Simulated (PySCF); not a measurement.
# `Nc1cccc(B(F)F)c1`, C6H6BF2N

Geometry (Å), atoms numbered from 1 in this order:
```xyz
16

N     2.5057   -0.7877    0.1548
C     1.2780   -0.1685    0.1067
C     1.1823    1.2257    0.1079
C    -0.0473    1.8440   -0.0124
C    -1.2019    1.0940   -0.1373
C    -1.1387   -0.3049   -0.1390
B    -2.4235   -1.1603   -0.2748
F    -2.4158   -2.4839   -0.2593
F    -3.6322   -0.6424   -0.4138
C     0.1092   -0.9176   -0.0131
H     3.2769   -0.2473    0.5097
H     2.5137   -1.7625    0.4046
H     2.0819    1.8171    0.2035
H    -0.1028    2.9226   -0.0049
H    -2.1617    1.5769   -0.2327
H     0.1688   -1.9964   -0.0115
```

Computed, not measured: TDDFT wB97X-D/def2-SVPD excited states, vertical, gas phase in PySCF 2.14.0. Geometry: GFN2-xTB.

Problem. How strongly do the lowest singlets absorb one photon, and two photons of half the energy?

Solution. δ for parallel linear polarisation; σ at the peak of a Lorentzian of half width 0.1 eV, single beam; Ω is circular over linear.
```csv
state,E (eV),f,photon λ (nm),δ (au),σ (GM),Ω,main
S1,4.33,0.061,572,44.5,0.31,1.49,HOMO→LUMO 0.91
S2,5.50,0.042,451,60.1,0.67,1.45,"HOMO→LUMO+1 0.60, HOMO−1→LUMO 0.34"
S3,6.06,0.018,409,16.1,0.22,1.46,"HOMO→LUMO+2 0.48, HOMO→LUMO+3 0.41"
S4,6.24,0.658,397,127,1.81,0.66,"HOMO−1→LUMO 0.58, HOMO→LUMO+1 0.33"
S5,6.79,0.001,365,41.7,0.70,1.49,"HOMO→LUMO+3 0.43, HOMO→LUMO+2 0.35"
```

Among these, the strongest one-photon state is S4, the strongest two-photon state S4, with a dipole change of 2.2 D (relaxed, norm of the difference vector).

The PySCF run behind this (16 atoms in its input) took 82 s of wall time on one thread of Arm Neoverse V2. The host was shared with other jobs, which can slow a run.
